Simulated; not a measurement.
Values are calculated unless marked as measured or tabulated.
Coulomb parameter of the 5f shell of the mendelevium ion Md2+ in the model configuration [Rn] 5f11.5 7s1.5, as a second difference U = [E(n + 0.5) + E(n - 0.5) - 2 E(n)] / (0.5)^2 with all orbitals relaxed. "Bare": the charge of the atom changes with n. "Screened": the 7s shell takes up the change at fixed total charge, which measures U(5f,5f) + U(7s,7s) - 2 U(5f,7s). Code: a radial shooting solver on a logarithmic mesh with Libxc functionals. Model: scalar-relativistic Kohn-Sham, PBE, spin-unpolarised, spherical densities, point nucleus.

case               configuration  E - E(n) (eV)
start          [Rn] 5f11.5 7s1.5          0.000
bare +0.5        [Rn] 5f12 7s1.5        -13.142
bare -0.5        [Rn] 5f11 7s1.5         17.055
screened +0.5      [Rn] 5f12 7s1         -5.087
screened -0.5      [Rn] 5f11 7s2          6.354

U(bare) = 15.652 eV, U(screened by 7s) = 5.064 eV, against the Slater integral F0(5f,5f) = 24.276 eV with frozen orbitals.

Cost: 5 timed runs behind this took 0.21 to 0.22 s of wall time each (median 0.22 s), on one thread (processor not recorded).
